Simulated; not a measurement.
HClSi, triplet, at a GFN2-xTB geometry (the spin is typed, not shown lowest); BLYP/aug-cc-pVDZ.

A correct input:

The program was given this input:
Input:
```yaml
crystal:
  periodic: [false, false, false]
  atoms:
    - {symbol: Si, position_ang: [0.86396504, -0.22610767, 0.58191413]}
    - {symbol: H, position_ang: [2.08188360, -0.47765862, -0.16155694]}
    - {symbol: Cl, position_ang: [-0.83396437, 0.21430388, -0.46972005]}
basis:
  gaussian:
    orbitals: aug-cc-pVDZ
hamiltonian:
  xc: blyp
magnetization: {spin_polarized: true, initial_magnetization: 2}
```

It converges to -750.22622 Eh.

Edit:
```diff
 magnetization: {spin_polarized: true, initial_magnetization: 2}
+accuracy: tight
```

### Question
What does the program do after this edit?

### Answer
accuracy has a value that isn't offered. The program stops before any SCF cycle: `Error: YAML parse error: error: line 13 column 1: unknown variant 'tight', expected one of low, medium, high`.

Edit:
Input:
```diff
   gaussian:
-    orbitals: aug-cc-pVDZ
+    orbitals_basis: aug-cc-pVDZ
 hamiltonian:
```

### Question
What does the program do after this edit?

### Answer
A key is misspelt. The program stops before any SCF cycle: `Error: YAML parse error: error: line 9 column 5: unknown field 'orbitals_basis', expected one of orbitals, fitting, final_grid, nuclear_model, ghost_atoms, point_charges, symmetry_tolerance_ang, pivot_positions_ang, initial_orbitals, maximum_overlap, occupatio`.

Edit:
```diff
 crystal:
-  periodic: [false, false, false]
   atoms:
```

### Question
What happens when this is run?

### Answer
periodic was left out. The program stops before any SCF cycle: `Error: YAML parse error: error: line 2 column 3: crystal: missing field 'lattice' (a structure is typed as 'lattice' and 'atoms', a molecule's as 'atoms' in Å alone, or read from a run's directory, 'checkpoint')`.

Edit:
```diff
   xc: blyp
+total_charge: 1
 magnetization: {spin_polarized: true, initial_magnetization: 2}
```

### Question
Predict the outcome of the edited job.

### Answer
The charge was typed as 1. The program stops before any SCF cycle: `Error: a molecule whose nuclei and cores have a total charge of 32 cannot have a net charge of 1 together with 2 unpaired electrons`.
